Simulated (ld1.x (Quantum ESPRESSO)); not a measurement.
## BLYP PAW dataset for lead, scalar-relativistic all-electron reference.

- Element: lead (Pb)
- Generator: ld1.x (Quantum ESPRESSO) 7.5
- Type: PAW
- Functional: BLYP
- Relativity: scalar-relativistic
- Frozen core: [Xe] 4f14 5d10
- Valence charge: 4
- Reference configuration: 6s2 6p1.5 (charge +0.5)
- Partial waves: 6s (bound): rcut 1.35, rcutus 1.75 bohr; 6s channel at -0.6 Ry: rcut 1.35, rcutus 1.75 bohr; 6p (bound): rcut 1.55, rcutus 2.15 bohr; 6p channel at 2.1 Ry: rcut 1.55, rcutus 2.15 bohr; 6d channel at 0.15 Ry: rcut 1.50, rcutus 1.90 bohr
- Local potential: all-electron potential smoothed inside 2.10 bohr (lloc = -1)
- Core correction: Bessel-smoothed model core inside 1.60 bohr
- Augmentation charge: BESSEL, radius 1.15 bohr

All-electron outer shells of the reference configuration (BLYP, scalar-relativistic, ld1.x):

| shell | level (eV) | outermost node (bohr) | outermost maximum (bohr) |
| --- | --- | --- | --- |
| 5d | -24.59 | 0.52 | 1.07 |
| 6s | -15.40 | 1.01 | 1.95 |
| 6p | -6.49 | 1.18 | 2.60 |

Q: Does the generator finish with these settings?

A: No. ld1.x (Quantum ESPRESSO) 7.5 stopped with "new_paw_hamiltonian: negative rho": the pseudo-density turned negative during the self-consistent test, most likely because a state had been found with a wrong node count and its wave set to zero before. Before that it printed "Warning: n=1, l=0 expected 0 nodes, found 1".

The run behind this lasted 0.53 s of wall time on one thread (processor not recorded).
